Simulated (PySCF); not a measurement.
All values below come from PySCF with B3LYP-D3(BJ)/def2-TZVP // TPSS-D3(BJ)/def2-SVP. Gas-phase values, no solvent. B3LYP has the VWN-RPA correlation part, as in Gaussian. 

Reference species: [Nb(=O)(CH3)3] (neutral, multiplicity 1).

The HOMO–LUMO gap comes out as 5.91 eV, the coordination number comes out as 4 and the LUMO comes out as -1.94 eV.

Changed species: [Zr(CH3)4] (M = Zr; the reference has M = Nb, oxo).

Q: Predict the effect on the HOMO–LUMO gap, coordination number and LUMO.

A: the HOMO–LUMO gap rises by 0.20 eV, to 6.11 eV; the coordination number is nearly the same; the LUMO rises by 0.86 eV, to -1.08 eV.
